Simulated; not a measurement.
# A barrier at the coupled-cluster level

Start structure (C₆H₁₆BN, closed shell), relaxed at PBE0-D4/def2-TZVP:

```xyz
24
angstrom
B 0.7186 1.0552 0.8095
N -0.2370 0.6851 -0.1458
C -0.6538 -0.6142 -0.6813
C 0.5391 -1.3612 -1.2730
C -1.6640 -0.3457 -1.7917
C -1.3253 -1.4522 0.4054
H -2.1917 -0.9237 0.8096
C 1.6668 0.0465 1.5726
C 0.8674 2.5982 1.1255
H -0.7587 1.4457 -0.5537
H 1.2918 -1.5780 -0.5153
H 0.2160 -2.3093 -1.7104
H 1.0093 -0.7625 -2.0563
H -1.2136 0.2524 -2.5888
H -2.5341 0.1920 -1.4033
H -2.0159 -1.2819 -2.2288
H -1.6633 -2.4097 0.0004
H -0.6411 -1.6556 1.2296
H 1.3594 -0.9992 1.5815
H 2.6637 0.0841 1.1157
H 1.8066 0.3641 2.6104
H 0.5896 2.7999 2.1664
H 1.9103 2.9196 1.0313
H 0.2598 3.2501 0.4906
```

The step: C₆H₁₆BN ([CH3][B]([CH3])[NH][C]([CH3])([CH3])[CH3]) → C₂H₈BN ([CH3][B]([CH3])[NH2]) + C₄H₈ (C=C(C)C); bonds formed: N2–H7; bonds broken: N2–C3, C6–H7. Basis: def2-TZVPP and def2-QZVPP; cores frozen in the correlated methods. Extrapolation: Hartree–Fock as exp(−7.88 √X), correlation as X^−2.97. Energies below are by CCSD(T) at an estimated basis limit (MP2 extrapolated from triple and quadruple zeta, plus CCSD(T) − MP2 in triple zeta).

(1) What are the electronic barrier and the energy of the step, from the start structure to the end structure? (Judge from chemistry; the value comes from the calculation.)

The T1 diagnostic stays at or below 0.015.

Answers

(1) Computed: Barrier 3.788 eV; step energy 0.540 eV (uphill); reverse barrier, their difference, 3.248 eV. Barrier and step energy count from the start structure, the reverse barrier from the end structure.

The saddle point: One imaginary mode of 2086i cm⁻¹.
```tsv
pair	start (Å)	saddle (Å)	end (Å)
N2–H7	2.71	1.44	1.01
N2–C3	1.47	2.16	3.43
C6–H7	1.09	1.33	2.62
```

Zero-point energy (harmonic, PBE0-D4): ZPE is 5.919 eV at the start and 5.657 eV at the saddle, so the barrier goes from 3.788 to 3.527 eV.

Labels in which every atom is bracketed show which atoms are joined, not bond orders.

For scale, one of the runs: CCSD(T)/def2-TZVPP, 472 basis functions (an equivalent command: `dft run in.yaml --threads 6 --backend cuda`). Hardware: 6 CPU threads and a share of one NVIDIA H100, shared host. Wall time 33 s; peak host memory 1 GiB.
